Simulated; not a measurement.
All-electron atom: Lv in [Rn] 5f14 6d10 7s2 7p4 (a chosen configuration; the ground configuration is not known).

Method: Dirac Kohn-Sham, exchange-only LDA, spin-unpolarised, spherical densities, finite nucleus; open shells fill j = l - 1/2 first; Fermi nuclear charge, rms radius 6.12 fm (estimated from 0.836 A^(1/3) + 0.57 fm); computed with a radial shooting solver on a logarithmic mesh with Libxc functionals.

Energy parts (hartree):
part                    energy
total              -52201.0498
kinetic             77823.1608
electron-nucleus  -147647.1264
Hartree             18341.2153
exchange             -718.2995

Orbitals (lengths in bohr, moments of r in powers of bohr):
| orbital | occ. | eigenvalue (hartree) | <r^4> | <1/r> | <r> |
|---|---|---|---|---|---|
| 1s1/2 | 2 | -7747.677 | 4.961e-08 | 204.2 | 0.009161 |
| 2s1/2 | 2 | -1602.841 | 5.772e-06 | 55.54 | 0.03751 |
| 2p1/2 | 2 | -1569.192 | 2.900e-06 | 56.97 | 0.02865 |
| 2p3/2 | 4 | -1080.320 | 9.984e-06 | 30.00 | 0.04281 |
| 3s1/2 | 2 | -433.2367 | 0.0002105 | 19.21 | 0.1001 |
| 3p1/2 | 2 | -415.2571 | 0.0001663 | 19.45 | 0.09196 |
| 3p3/2 | 4 | -296.3151 | 0.0004040 | 12.28 | 0.1172 |
| 3d3/2 | 4 | -266.5967 | 0.0002408 | 12.18 | 0.09965 |
| 3d5/2 | 6 | -247.2544 | 0.0002988 | 11.21 | 0.1063 |
| 4s1/2 | 2 | -126.1089 | 0.003939 | 8.114 | 0.2149 |
| 4p1/2 | 2 | -116.9580 | 0.003727 | 8.097 | 0.2097 |
| 4p3/2 | 4 | -82.65629 | 0.007946 | 5.666 | 0.2554 |
| 4d3/2 | 4 | -68.08712 | 0.007414 | 5.502 | 0.2463 |
| 4d5/2 | 6 | -62.78115 | 0.008828 | 5.151 | 0.2581 |
| 4f5/2 | 6 | -43.70322 | 0.007004 | 4.945 | 0.2369 |
| 4f7/2 | 8 | -42.12320 | 0.007593 | 4.815 | 0.2424 |
| 5s1/2 | 2 | -34.04640 | 0.05537 | 3.758 | 0.4223 |
| 5p1/2 | 2 | -29.81813 | 0.05915 | 3.674 | 0.4268 |
| 5p3/2 | 4 | -19.69378 | 0.1241 | 2.731 | 0.5148 |
| 5d3/2 | 4 | -13.45502 | 0.1583 | 2.533 | 0.5397 |
| 5d5/2 | 6 | -12.06262 | 0.1897 | 2.387 | 0.5649 |
| 6s1/2 | 2 | -6.83743 | 0.8752 | 1.701 | 0.8447 |
| 6p1/2 | 2 | -5.21896 | 1.107 | 1.598 | 0.8903 |
| 5f5/2 | 6 | -4.61242 | 0.3502 | 2.045 | 0.6350 |
| 5f7/2 | 8 | -4.29864 | 0.3851 | 1.991 | 0.6500 |
| 6p3/2 | 4 | -2.90718 | 2.704 | 1.198 | 1.109 |
| 6d3/2 | 4 | -0.98656 | 7.142 | 0.9576 | 1.365 |
| 6d5/2 | 6 | -0.78207 | 9.651 | 0.8880 | 1.462 |
| 7s1/2 | 2 | -0.70180 | 29.67 | 0.6578 | 1.990 |
| 7p1/2 | 2 | -0.32502 | 69.27 | 0.5433 | 2.388 |
| 7p3/2 | 2 | -0.10591 | 384.4 | 0.3574 | 3.541 |

The highest occupied level is 7p3/2 at -2.882 eV. Summed over all electrons, <r^2> = 97.83 bohr^2, which gives a Langevin (diamagnetic) susceptibility term of -77.5 x 10^-6 cm^3/mol. The density falls to 0.001 e/bohr^3 at r = 4.89 bohr. The electron density at the nucleus is 5.027e+07 e/bohr^3.

The calculation behind this took 0.21 s on one thread (processor not recorded).
